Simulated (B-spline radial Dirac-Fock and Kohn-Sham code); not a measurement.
Z = 107 (bohrium), transition energy 632 keV. These are calculated numbers from a B-spline atomic structure program; the model is a Dirac-Hartree-Slater potential of the neutral atom with a Latter tail (no hole, which puts coefficients of high multipoles low close above an edge), finite nucleus with surface currents. Subshells that would emit electrons below 1 keV are left out.

Problem. A pure transition shows α(K) = 1.75, L1/L2 = 2.85 and L1/L3 = 3.15. What is its multipolarity?
A. M2
B. M1
C. M3
D. E3
E. E4
F. E1
G. E2
H. M4

Solution. H. For comparison, α(K), L1/L2, L1/L3 are E1 0.0112, 3.51, 11.3; E2 0.0362, 0.707, 5.17; E3 0.0845, 0.445, 5.03; E4 0.168, 0.350, 4.48; M1 0.386, 5.19, 449; M2 0.725, 4.59, 36.7; M3 1.12, 3.53, 7.66.
